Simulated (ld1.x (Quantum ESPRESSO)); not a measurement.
PBE RRKJ dataset for Ta, scalar-relativistic all-electron reference.

Input for ld1.x (Quantum ESPRESSO) 7.5:

```
&input
   title='Ta', zed=73., rel=1, dft='PBE', iswitch=3,
   config='[Xe] 4f14 5d3 6s1.75 6p0.25',
   nld=4, rlderiv=3.00, eminld=-4.0, emaxld=5.0, deld=0.02
 /
 &inputp
   pseudotype=2, tm=.false., lloc=-2, rcloc=1.40,
   nlcc=.true.,
   file_pseudopw='Ta.UPF', file_wfcaegen='ae.wfc', file_wfcncgen='nc.wfc', file_beta='beta', file_chi='chi'
 /
4
6S  1  0   1.75   0.00  2.05  2.05  0.0
6P  2  1   0.25   0.00  2.75  2.75  0.0
5D  3  2   3.00   0.00  1.95  1.95  0.0
4F  4  3  14.00   0.00  0.95  0.95  0.0
 &test
   configts(1)='4f14 5d3 6s1.75 6p0.25'
 /
```

Command:

```bash
ld1.x < Ta.in > Ta.out
```

The program printed (shortened: banner, matrices, multipoles, cross overlaps and the repeated all-electron block are left out):

```
[... start of the log left out ...]
     s(5S/5S) =  1.000000  <r> =   1.1001  <r2> =    1.3610  r(max) =   0.9847
     s(5P/5P) =  1.000000  <r> =   1.2938  <r2> =    1.9020  r(max) =   1.1298
     s(4D/4D) =  1.000000  <r> =   0.5231  <r2> =    0.3173  r(max) =   0.4593
     s(4F/4F) =  1.000000  <r> =   0.6394  <r2> =    0.5210  r(max) =   0.4424
     s(5D/5D) =  1.000000  <r> =   2.2372  <r2> =    6.1861  r(max) =   1.5833
     s(6S/6S) =  1.000000  <r> =   3.2806  <r2> =   12.2871  r(max) =   2.7443
     s(6P/6P) =  1.000000  <r> =   4.9235  <r2> =   28.4503  r(max) =   3.8460

     ------------------------ End of All-electron run ------------------------

     --------------------- Generating NC pseudopotential ---------------------

      Generating local potential from pseudized AE potential:
      Matching radius rcloc =   1.4000
      Enforcing V''(0)=0 (lloc=-2)

      Local pseudo, rcloc= 1.397 Estimated cut-off energy=    16.21 Ry

      Computing core charge for nlcc:

       r > 0.52 : true rho core
       r < 0.52 : rho core = a sin(br)/r    a= 122.80  b=   4.64

      Integrated core pseudo-charge :  29.35
     Message from routine compute phi:
     negative determinant

      ld=   0.825618 f2ae  0.791747 faenor  0.111492
           0        1274        1273   100.43799368706843

 %%%%%%%%%%%%%%%%%%%%%%%%%%%%%%%%%%%%%%%%%%%%%%%%%%%%%%%%%%%%%%%%%%%%%%%%%%%%%%
     Error in routine compute_chi (1):
     n is too large
 %%%%%%%%%%%%%%%%%%%%%%%%%%%%%%%%%%%%%%%%%%%%%%%%%%%%%%%%%%%%%%%%%%%%%%%%%%%%%%

     stopping ...
```

The run stopped because the Bessel-function wave could not be built (negative determinant in compute_phi), and the routine for χ then failed on it.

The run took about 0.16 s on one core of a shared server CPU.
